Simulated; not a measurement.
Reactions of C3H9N (`CCCN`).

Gas-phase electronic energies from the program, PBE0-D4/def2-TZVP geometries. CCSD(T)/CBS is the MP2 limit (def2-TZVPP, def2-QZVPP) plus CCSD(T) − MP2 in def2-TZVPP, frozen cores. This one scheme is used for every species. Functionals use def2-TZVPP. Each species was taken in one conformer, which may not be the lowest.

```json
{"reaction": "`CCCN` + `O[SiH3]` → `CCO[SiH3]` + CH₃NH₂", "revPBE-D4 (eV)": "0.46", "ωB97X-V (eV)": "0.45"}
{"reaction": "`CCCN` → `CCNC`", "revPBE-D4 (eV)": "0.24", "ωB97X-V (eV)": "0.25"}
{"reaction": "`CCCN` + HCl → `CCCCl` + NH₃", "revPBE-D4 (eV)": "-0.21", "ωB97X-V (eV)": "-0.19"}
{"reaction": "`CCCN` + `CC=N` → `C/C=N/C` + `CCN`", "revPBE-D4 (eV)": "0.09", "ωB97X-V (eV)": "0.13"}
{"reaction": "`CCCN` → `CC(C)N`", "revPBE-D4 (eV)": "-0.12", "ωB97X-V (eV)": "-0.12"}
```

Give the CCSD(T)/CBS values in the same order. (Estimate.)

The calculation gave: 0.52, 0.29, -0.21, 0.16, -0.13 eV.

Largest T1 diagnostic: 0.012, for `CC=N`.

Wall-clock times of runs on species here: PBE0-D4/def2-TZVP vibrational analysis (12 runs), 1.5 s to 3.3 min each. They ran on 2 to 4 threads of various AMD EPYC and Arm Neoverse processors (where recorded). Some shared hosts; development build.
